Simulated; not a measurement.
Reaction: GePH4 (SMILES [PH2][GeH2], doublet) → GePH4 (SMILES [PH][GeH3], doublet)
Each species at its own B3LYP-D3(BJ)/def2-TZVP minimum.

Total energies in hartree. Open shells are spin-unrestricted; no spin-orbit coupling. Cores are frozen in correlated methods (noble-gas shells, and filled d and f shells in the p block). No relativity.

```tsv
species	HF/def2-TZVPP	CCSD(T)/def2-TZVPP	HF/def2-QZVPP	CCSD(T)/def2-QZVPP	CCSDT(Q)/def2-TZVPP
1: GePH4 (SMILES [PH2][GeH2], doublet)	-2418.41528	-2418.73146	-2418.46736	-2418.80033	-2418.73352
2: GePH4 (SMILES [PH][GeH3], doublet)	-2418.42168	-2418.73159	-2418.47387	-2418.79992	-2418.73359
```

### Question
Work out the isomerisation energy (electronic) in kJ/mol: take Hartree-Fock from def2-QZVPP, extrapolate the CCSD(T) correlation energy as X^-3 (X = 3, 4), and add CCSDT(Q) - CCSD(T) in def2-TZVPP. 1 hartree = 2625.5 kJ/mol.

### Answer

Species 1: correlation (64·(-0.33297) - 27·(-0.31618))/37 = -0.34522; step -0.00206; E1 = -2418.46736 + (-0.34522) + (-0.00206) = -2418.81464
Species 2: correlation (64·(-0.32605) - 27·(-0.30991))/37 = -0.33783; step -0.00200; E2 = -2418.47387 + (-0.33783) + (-0.00200) = -2418.81370
-1·E1 +1·E2 = 0.00094 hartree = 2.5 kJ/mol.
